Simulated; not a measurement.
Values are calculated unless marked as measured or tabulated.
The indium ion In4+, 45 electrons, occupied as [Kr] 4d8.75 5s0.25 (fractional occupations, a model configuration). Level of theory: scalar-relativistic Kohn-Sham, r2SCAN, spin-polarised, spherical densities, finite nucleus; open shells are filled with parallel spins first (spin-orbit coupling, left out, can overturn this in heavy ions); meta-GGA in the generalised Kohn-Sham scheme; Fermi nuclear charge, rms radius 4.6156 fm (a radial shooting solver on a logarithmic mesh with Libxc functionals).

Normalised radial functions P(r) = r R(r), r in bohr:

r	4d down
0.001351	0.0000
0.001547	0.0000
0.001787	0.0000
0.002048	0.0000
0.002346	0.0000
0.002709	0.0000
0.003104	0.0000
0.003585	0.0001
0.004107	0.0001
0.004705	0.0001
0.005434	0.0002
0.006225	0.0003
0.00719	0.0005
0.008237	0.0007
0.009437	0.0010
0.0109	0.0016
0.01249	0.0023
0.01442	0.0033
0.01652	0.0048
0.01893	0.0069
0.02186	0.0101
0.02504	0.0143
0.02892	0.0207
0.03314	0.0289
0.03796	0.0402
0.04384	0.0563
0.05023	0.0765
0.05801	0.1044
0.06646	0.1379
0.07614	0.1792
0.08794	0.2315
0.1007	0.2883
0.1154	0.3501
0.1333	0.4167
0.1527	0.4746
0.1764	0.5212
0.2021	0.5415
0.2315	0.5281
0.2674	0.4667
0.3063	0.3575
0.3538	0.1875
0.4053	-0.0170
0.4643	-0.2495
0.5363	-0.5036
0.6144	-0.7232
0.7096	-0.9060
0.8129	-1.0100
0.9314	-1.0381
1.076	-0.9898
1.232	-0.8847
1.423	-0.7326
1.63	-0.5732
1.868	-0.4183
2.157	-0.2755
2.472	-0.1697
2.854	-0.0910
3.27	-0.0449
3.747	-0.0194
4.327	-0.0068
4.957	-0.0021
5.725	-0.0005
6.559	-0.0001

4d down: eigenvalue -66.086 eV, 1 radial node at r = 0.401 bohr, <r> = 1.10 bohr, 90 % of the charge inside 1.69 bohr.

Cost: the run behind this took 0.21 s on one thread (processor not recorded).
